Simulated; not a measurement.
Co4+, 23 electrons, occupied as [Ar] 3d5.

Method: non-relativistic Kohn-Sham, PBE, spin-polarised, spherical densities, point nucleus; open shells are filled with parallel spins first; computed with a radial shooting solver on a logarithmic mesh with Libxc functionals.

Energy parts (eV):
part                      energy
total                 -37507.564
kinetic                37482.199
electron-nucleus      -87977.154
Hartree                14548.664
exchange-correlation   -1561.272

Orbitals (lengths in bohr, moments of r in powers of bohr):
orbital  occ.  eigenvalue (eV)     <r^2>   <1/r>
1s up       1        -7577.582  0.004342   26.51
1s down     1        -7577.595  0.004342   26.51
2s up       1        -947.0318   0.07909   5.701
2s down     1        -943.7698   0.07871   5.715
2p up       3        -830.1713   0.06296   5.656
2p down     3        -827.7504   0.06257   5.669
3s up       1        -162.4371    0.6766   1.842
3s down     1        -155.8119    0.6851   1.828
3p up       3        -127.1642    0.7347   1.729
3p down     3        -120.6344    0.7495   1.712
3d up       5         -68.6561    0.9263   1.467
3d down     0         -62.2916    0.9927   1.435
4s up       0         -45.6377     4.564  0.6621
4s down     0         -43.1037     4.721  0.6491
4p up       0         -37.0591     5.623  0.5936

The highest occupied level is 3d up at -68.656 eV. For comparison, the ionisation energy in NIST's Atomic Spectra Database is 79.5 eV (semi-empirical). In exact Kohn-Sham theory the highest level is minus the ionisation energy, but local and semilocal functionals leave it too shallow, through self-interaction and a potential that decays too fast; potentials with the right tail come closer. The electron density at the nucleus is 1.338e+04 e/bohr^3. Virial ratio -V/T = 2.00068. The density falls to 0.001 e/bohr^3 at r = 2.46 bohr. Spin moment in Bohr magnetons: 5. The spin density at the nucleus is -1.248 e/bohr^3 (1s -0.039, 2s -2.775, 3s 1.566), a Fermi contact field of -65.4 T.

Time and hardware: the run behind this took 0.14 s (wall time) on one thread (processor not recorded).
